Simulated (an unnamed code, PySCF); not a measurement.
C2H8AlN, singlet, geometry from GFN2-xTB (such geometries of metal compounds can be far from the true shape). Base run: CASSCF(2,3)/6-31G run with PySCF.

The PySCF input:
```python
from pyscf import gto, scf, mcscf
import numpy

mol = gto.M(
    atom='''
Al   -0.65561810    0.62379236    0.28047236
H    -2.05406485    1.24855277    0.10760609
C     0.28050885   -0.08036133   -1.34985206
C     0.85264919   -1.49798897   -1.17385262
H     1.10667603    0.57922373   -1.65652680
H    -0.41356800   -0.08183353   -2.20421347
H     0.05397944   -2.21607569   -0.99189897
H     1.53218490   -1.53596801   -0.32307271
H     1.40356078   -1.81798646   -2.05965156
N    -0.03194867    0.57564758    1.94326840
H    -0.52433137    0.96333919    2.74013049
H     0.84329095    0.19201605    2.28083534
''',
    basis='6-31g',
    verbose=4,
)

mf = scf.RHF(mol)
mf.kernel()
mc = mcscf.CASSCF(mf, 3, 2)
mc.fix_spin_(ss=0.0)
mc.kernel()
occ = numpy.linalg.eigvalsh(mc.fcisolver.make_rdm1(mc.ci, mc.ncas, mc.nelecas))[::-1]
ss = mc.fcisolver.spin_square(mc.ci, mc.ncas, mc.nelecas)[0]
print('natural occupations', occ.round(4), ' <S^2>', round(ss, 4))
```

Programs used: unnamed code, PySCF; a row that names a program was run with it.

Variants of this job, named by their change:

```csv
change,ΔE vs base (kcal/mol),natural occupations,<S^2> of the state
base,0.000,1.98 0.02 0.00,0.00
"active space = 6 electrons, 4 orbitals",0.246,2.00 2.00 1.98 0.02,0.00
"active space = 2 electrons, 2 orbitals",0.81,1.98 0.02,0.00
"code = unnamed; correction = SC-NEVPT2, all electrons",___,-,-
"active space = 2 electrons, 4 orbitals",___,___,0.00
orbitals = fixed (CASCI); correction = SC-NEVPT2,-204.1,2.00 0.00 0.00,0.00
state_average = 2 states,___,-,-
"active space = 4 electrons, 3 orbitals",0.305,2.00 1.98 0.02,0.00
fix_spin_ = off,0.000,1.98 0.02 0.00,0.00
solver = newton,0.000,1.98 0.02 0.00,0.00
conv_tol = 1e-5,0.000,1.98 0.02 0.00,0.00
```

Problem. Fill in the missing entries.

Solution. 
- code = unnamed; correction = SC-NEVPT2, all electrons, ΔE vs base (kcal/mol): -207.3
- active space = 2 electrons, 4 orbitals, ΔE vs base (kcal/mol): -0.65
- active space = 2 electrons, 4 orbitals, natural occupations: 1.98 0.02 0.00 0.00
- state_average = 2 states, ΔE vs base (kcal/mol): 5.65

Active orbitals are taken around the Fermi level unless the row says otherwise; CASSCF can end in different local minima, and two programs can end on different orbitals. State-averaged rows give the lowest state.
